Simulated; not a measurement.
# Ligand exchange: HF + Sc(CH3)2(NH2) → NH3 + Sc(CH3)2F

Species: HF (hydrogen fluoride), singlet; Sc(CH3)2(NH2), singlet; NH3 (ammonia) `N`, singlet; Sc(CH3)2F, singlet. The partners trade F for NH2: H–F and Sc–NH2 bonds give way to H–NH2 and Sc–F.

Shapes, held fixed at every level: PBE0-D4/def2-TZVP. Flexible molecules stand in one conformer, not always the lowest. Programs: an electronic-structure code. Electronic energies: no zero-point or thermal term.

Question: Estimate ΔE of this reaction.

Answer: The highest level, CCSD(T)/def2-TZVPP, gives ΔE = -126.2 kJ/mol; the levels span -145.9 to -124.7. The column of differences is taken from that level and isn't an error. No measured value is set beside it here. Outer-core shells of Sc are correlated in most correlated rows, in sets that cover them unevenly.

```csv
level,kind,ΔE (kJ/mol),less CCSD(T)/def2-TZVPP
HF/def2-SVP,Hartree–Fock,-145.9,-19.7
HF/def2-TZVPP,Hartree–Fock,-139.5,-13.3
SPW92/def2-TZVPP,LDA,-126.2,0.0
PBE-D4/def2-TZVPP,GGA,-129.5,-3.3
wB97M-V/def2-TZVPP,range-separated hybrid,-133.3,-7.1
MP2/def2-SVP,perturbation theory,-143.6,-17.4
MP2/def2-TZVPP,perturbation theory,-124.7,+1.5
CCSD(T)/def2-TZVPP,coupled cluster or CI,-126.2,0.0
```

Run times: 22 timed runs behind this (inputs of 2 to 12 atoms) took 0.15 s to 4.2 min of wall time each (median 1.7 s), on 2 to 4 threads of various AMD EPYC and Arm Neoverse processors (where recorded). Some hosts were shared with other jobs. The program was a development build.
